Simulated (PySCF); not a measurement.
The gradient vanishes at this geometry of [ScH2]+.

```xyz
3

Sc     0.0000     0.0000     0.0000
H      0.0000     0.0000     1.8188
H      0.0000     0.0000    -1.8188
```
Charge +1, spin multiplicity 1.

**Question.** A frequency calculation with PBE0-D3(BJ)/def2-SVP, restricted, density fitting as run in PySCF follows. What does it show?

**Answer.** Saddle of order 2, 1786i, 1786i cm⁻¹. Modes (cm⁻¹): 1786i, 1786i, 1511, 1646. The lowest imaginary mode moves mainly H2, H3. Stepping along it and relaxing lowers the energy by 33.6 kcal/mol: the bonds are kept, in a shape that is bent, 107° (that point against this one: H–Sc 1.72 against 1.82 Å; sorted bond angles differing by up to 73°), and the point group is then C2v (minimum). Grid noise in these wavenumbers is a few cm⁻¹. At the first point: The restricted singlet is unstable at its end point: a broken-symmetry unrestricted one lies 0.12 kcal/mol lower (<S²> = 0.14), a sign of diradical character.
